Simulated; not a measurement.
Results of a calculation; reference values are marked as such.
Rb V, 33 electrons, occupied as [Ar] 3d10 4s2 4p3 (the NIST ground configuration).

Code: a radial shooting solver on a logarithmic mesh with Libxc functionals. Model: Dirac Kohn-Sham, PBEsol, spin-unpolarised, spherical densities, finite nucleus; open shells fill j = l - 1/2 first; Fermi nuclear charge, rms radius 4.2036 fm.

Energy parts (eV):
total: -80954.006
kinetic: 83259.194
electron-nucleus: -193835.180
Hartree: 32270.989
exchange-correlation: -2649.009

Orbitals (lengths in bohr, moments of r in powers of bohr; <r^-3> diverges for s and p1/2; r(90%) holds 90 % of the orbital's charge):
\begin{tabular}{lrrrrrrr}
orbital & occ. & eigenvalue (eV) & <r^2> & <1/r> & <r^-3> & r(90%) & small-component weight \\ \hline
1s1/2 & 2 & -15070.74 & 0.002189 & 37.86 & - & 0.0721 & 1.80e-02 \\
2s1/2 & 2 & -2058.727 & 0.03726 & 8.498 & - & 0.275 & 3.61e-03 \\
2p1/2 & 2 & -1872.716 & 0.02847 & 8.471 & - & 0.249 & 3.61e-03 \\
2p3/2 & 4 & -1811.980 & 0.02989 & 8.159 & 1565 & 0.255 & 3.51e-03 \\
3s1/2 & 2 & -349.5679 & 0.2992 & 2.824 & - & 0.758 & 8.98e-04 \\
3p1/2 & 2 & -282.8956 & 0.3055 & 2.714 & - & 0.778 & 8.47e-04 \\
3p3/2 & 4 & -273.7407 & 0.3178 & 2.639 & 238.3 & 0.793 & 8.22e-04 \\
3d3/2 & 4 & -156.9170 & 0.3314 & 2.409 & 31.93 & 0.847 & 7.06e-04 \\
3d5/2 & 6 & -155.3559 & 0.3360 & 2.390 & 30.77 & 0.853 & 6.99e-04 \\
4s1/2 & 2 & -78.3835 & 2.090 & 0.9886 & - & 1.97 & 1.82e-04 \\
4p1/2 & 2 & -61.2505 & 2.554 & 0.8858 & - & 2.20 & 1.52e-04 \\
4p3/2 & 1 & -60.0652 & 2.635 & 0.8690 & 31.08 & 2.23 & 1.48e-04 \\
\end{tabular}

The highest occupied level is 4p3/2 at -60.065 eV. The density falls to 0.001 e/bohr^3 at r = 3.02 bohr.

Time and hardware: the run behind this took 0.13 s of wall time on one thread (processor not recorded).
